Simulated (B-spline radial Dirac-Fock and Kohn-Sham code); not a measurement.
## Magnetic form factor of the 3d shell of Ac⁶²⁺

System: the Ac⁶²⁺ ion in the configuration [Ar] 3d9.

The computed values come from a radial B-spline solver: Dirac-Fock orbitals of the configuration average with a finite nucleus. ⟨j_K⟩ is the integral of the 3d radial density with the spherical Bessel function j_K(4πsr), s = sin θ/λ.

| s (Å⁻¹) | ⟨j0⟩ | ⟨j2⟩ | ⟨j4⟩ |
| --- | --- | --- | --- |
| 0 | 1.0000 | 0.0000 | 0.0000 |
| 0.05 | 0.9996 | 0.0002 | 0.0000 |
| 0.1 | 0.9984 | 0.0007 | 0.0000 |
| 0.15 | 0.9963 | 0.0015 | 0.0000 |
| 0.2 | 0.9935 | 0.0026 | 0.0000 |
| 0.25 | 0.9898 | 0.0041 | 0.0000 |
| 0.3 | 0.9854 | 0.0058 | 0.0000 |
| 0.35 | 0.9801 | 0.0079 | 0.0000 |
| 0.4 | 0.9741 | 0.0103 | 0.0000 |
| 0.45 | 0.9674 | 0.0130 | 0.0001 |
| 0.5 | 0.9599 | 0.0159 | 0.0001 |
| 0.6 | 0.9427 | 0.0226 | 0.0002 |
| 0.7 | 0.9229 | 0.0303 | 0.0004 |
| 0.8 | 0.9005 | 0.0389 | 0.0007 |
| 0.9 | 0.8758 | 0.0483 | 0.0010 |
| 1 | 0.8489 | 0.0583 | 0.0015 |
| 1.1 | 0.8203 | 0.0688 | 0.0022 |
| 1.2 | 0.7899 | 0.0798 | 0.0030 |
| 1.4 | 0.7255 | 0.1023 | 0.0053 |
| 1.6 | 0.6575 | 0.1248 | 0.0085 |

Radial moments of the shell: ⟨r²⟩ = 0.02224, ⟨r⁴⟩ = 0.0008357, ⟨r⁶⟩ = 4.763e-05 in powers of bohr.
